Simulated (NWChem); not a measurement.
```json
[
 {"": "A", "SMILES": "C#C/C=C/C#C", "formula": "C6H4", "geometry optimised at": "PBE-D3(BJ)/def2-SVP"},
 {"": "B", "SMILES": "ClI", "formula": "ICl", "geometry optimised at": "PBE-D3(BJ)/def2-SVP"},
 {"": "C", "SMILES": "[TiH3][Br]", "formula": "TiH3Br", "geometry optimised at": "PBE0/def2-SVP"},
 {"": "D", "SMILES": "C(C=C=C)Cl", "formula": "C4H5Cl", "geometry optimised at": "B3LYP/6-31G* (spherical d)"}
]
```

Task: Rank by dipole moment, lowest first, as NWChem gives it at M06-L/def2-SVP; def2 core potentials past Kr. Flexible species stand in one conformer each, which need not be the lowest.

Result: A (0.00 D), C (0.32 D), B (1.78 D), D (2.21 D)
